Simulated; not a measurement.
Candidate structures and what became of them. C6H6Si. Multiplicity 1 throughout.

A. C#C[C@@H]1C(=C)C1=[SiH2]
B. C=C1C#C[C@@H]1C[SiH]
C. C=CC1=C=C1C=[SiH2]
D. C#CCC1=[SiH]C1=C
E. C#CC1=C=[Si]1CC
F. C1=CC=CC=[SiH]C=1

Q: Say which proposals end with the intended bond graph after optimisation with PBE/def2-TZVP, restricted as run.

A: A, C. The others end as: B → lost C–C; formed C–C (bonds: 6 C–C, 5 C–H, 1 C–Si, 1 H–Si); D → [H]/[Si]=C(/[C]=C)CC#C; E → lost Si–C (bonds: 4 C–C, 6 C–H, 2 C–Si); F → C1=CC2=C[Si@H]2C=C1.

|  | first stationary point | ΔE (kcal/mol) |
|---|---|---|
| A | minimum | 55.3 |
| B | minimum | 101.5 |
| C | minimum | 64.7 |
| D | minimum | 51.5 |
| E | minimum | 34.2 |
| F | minimum | 0.0 |

ΔE is the electronic energy of the final structure above the lowest one found. Bonds are judged by distance (1.2 times the sum of covalent radii, 1.32 for bridging hydrogen, 1.5 where pieces are held stiffly; atoms across a flat four-ring of two O, N, S or halogen bridges, and doubly bridged s-block atoms, are not joined). A few starts can't show that the lowest structure is among them. Each isomer stands in the conformation that its start led to.
F: The run left the plane of its flat start without a push: numerical noise or an electronic solution of lower symmetry broke it.
